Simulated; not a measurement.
Geometry (Å), basis def2-TZVPD:
```xyz
2

Zn     0.00000     0.00000    -0.04962
H      0.00000     0.00000     1.48848
```

Output of a run of the program:

```
WARN dft: RAYON_NUM_THREADS=1 ignored (pool sized by the plan → 1); use --threads N
Functional definition: CAM-B3LYP
integrals: 0.01 GiB planned
497 factors; integrals over basis functions are off by at most 8.8e-4 eV
integrals: 0.05 GiB planned
127 factors; integrals over basis functions are off by at most 8.2e-5 eV
mean field: 0.22 GiB planned
mean field evaluation 1: about -48425.5127 eV, gradient 9.6e0 eV
mean field evaluation 2: about -48425.4434 eV, gradient 1.6e1 eV
mean field evaluation 4: about -48425.7480 eV, gradient 7.5e-1 eV
mean field evaluation 8: about -48425.7709 eV, gradient 2.4e-2 eV
mean field evaluation 16: about -48425.7709 eV, gradient 3.9e-5 eV
mean field -48425.77094581 eV, -1779.6142580922 hartree, gradient 3.9e-5 eV, S^2 2.001792; 0 other end points of the search recorded, 0 dependent functions left out
reference -48425.77103397 eV, -1779.6142613317 hartree; 16, 14 occupied and 44, 46 virtual orbitals, 497 factors
Total energy: -48425.77103397 eV, -1779.6142613317 hartree
```

### Question
Write an input that produces this run.

### Answer
The 16 and 14 occupied orbitals and S² ≈ 2 point to triplet ZnH⁺, an excited state (the ground state is a closed-shell singlet), run as a single point. Several inputs could match; the one computed here:
Input:
```yaml
crystal:
  periodic: [false, false, false]
  atoms:
    - {symbol: Zn, position_ang: [-0.00000000, -0.00000000, -0.04961585]}
    - {symbol: H, position_ang: [0.00000000, 0.00000000, 1.48847542]}
basis:
  gaussian:
    orbitals: def2-TZVPD
hamiltonian:
  xc: {name: CAM-B3LYP}
total_charge: 1
magnetization: {spin_polarized: true, initial_magnetization: 2}
```
